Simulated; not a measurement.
Consider the isomerisation: `BN=C=O` → `OC1=NB1`.

Calculated with an electronic-structure code (gas phase, PBE0-D4/def2-TZVP geometries, no zero-point term in ΔE). CBS: MP2 limit from def2 TZ/QZ plus the TZ coupled-cluster correction, frozen cores. DFT in def2-TZVPP. Each species was taken in one conformer, which may not be the lowest.

| level | ΔE (kJ/mol) |
| --- | --- |
| r2SCAN-D4 | 156.6 |
| PBE0-D4 | 142.0 |
| BHLYP-D4 | 156.0 |
| B2PLYP | 162.2 |
| PBE | 151.9 |
| PBE0 | 142.3 |
| HF/def2-TZVPP | 163.7 |
| HF/def2-QZVPP | 163.0 |

**Question.** What does CCSD(T)/CBS give? (Estimate.)

**Answer.** The program gave: +140.2 kJ/mol. The listed levels differ from it by 16.4, 1.8, 15.8, 22.0, 11.7, 2.1, 23.5, 22.8 kJ/mol.

Largest T1 diagnostic among the species: 0.017.

From PBE to PBE0 (25 % exact exchange), in def2-TZVPP and without D4, ΔE moves by −9.6 kJ/mol. Leaving LDA and LC-ωPBE aside and taking each functional with its dispersion term where it has one, the values, not all of them listed here, spread over 37.9 kJ/mol, from ωB97M-V to BLYP-D4. LDA lies −16.6 kJ/mol from PBE without D4. At CCSD(T), def2-SVP lies +17.1 kJ/mol from the extrapolated value and def2-TZVPP +5.3 kJ/mol.

CCSD(T)/CBS has its own doubt, a few kJ/mol and more with outer-core shells, so smaller differences from it don't rank the levels.

Wall times of runs on species here (6 atoms): BLYP-D4/def2-TZVPP single point (2 runs), 1.1 to 1.2 s each; BHLYP-D4/def2-TZVPP single point (2 runs), 1.3 to 1.5 s each; wB97M-V/def2-TZVPP single point (2 runs), 4.3 to 4.7 s each; PBE0-D4/def2-TZVP vibrational analysis (2 runs), 36 to 49 s each. They ran on 2 threads of AMD EPYC 7R13 or Arm Neoverse V2. The hosts were shared, and the program was a development build.
